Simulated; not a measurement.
## Ligand exchange: C3H9FSi + C2H8O2Si → C2H7FSi + C3H10O2Si

Species: C3H9FSi `CC[SiH](C)F`, singlet; C2H8O2Si `CO[SiH2]OC`, singlet; C2H7FSi `CC[SiH2]F`, singlet; C3H10O2Si `CCO[SiH2]OC`, singlet. The partners trade CH3 for H: Si–CH3 and C–H bonds give way to Si–H and C–CH3.

Shapes, held fixed at every level: PBE0-D4/def2-TZVP. Flexible molecules stand in one conformer, not always the lowest. Programs: an electronic-structure code. The zero-point and thermal change to 298 K, harmonic and unscaled (PBE0-D4/def2-TZVP), is -1.9 kJ/mol.

Question: Estimate ΔH(298 K) of this reaction.

Answer: The highest level, CCSD(T)/CBS estimate, gives ΔH(298 K) = +35.1 kJ/mol; the levels span +21.7 to +37.7. The column of differences is taken from that level and isn't an error. No measured value is set beside it here. The CBS estimate extrapolates MP2 from def2-TZVPP and def2-QZVPP and adds CCSD(T) − MP2 in the triple-zeta set, cores frozen.

| level | kind | ΔH(298 K) (kJ/mol) | less CCSD(T)/CBS estimate |
| --- | --- | --- | --- |
| HF/def2-TZVPP | Hartree–Fock | +28.1 | -7.0 |
| SPW92/def2-TZVPP | LDA | +33.8 | -1.3 |
| B3LYP-D4/def2-TZVPP | global hybrid | +35.8 | +0.7 |
| r2SCAN0-D4/def2-TZVPP | global hybrid | +37.7 | +2.6 |
| CCSD(T)/def2-SVP | coupled cluster or CI | +21.7 | -13.4 |
| CCSD(T)/def2-TZVPP | coupled cluster or CI | +33.9 | -1.2 |
| CCSD/def2-TZVPP | coupled cluster or CI | +33.3 | -1.8 |
| CCSD(T)/CBS estimate | coupled cluster or CI | +35.1 | 0.0 |

Time and hardware: 24 of the runs behind this (inputs of 11 to 16 atoms) needed 0.6 s to 3.4 min of wall time each (median 4.8 s), on 2 to 4 threads of various AMD EPYC and Intel Xeon processors (where recorded), plus one NVIDIA H100 GPU for 8 of the runs. Some hosts and some GPUs were shared, so the times are rough. The program was a development build.
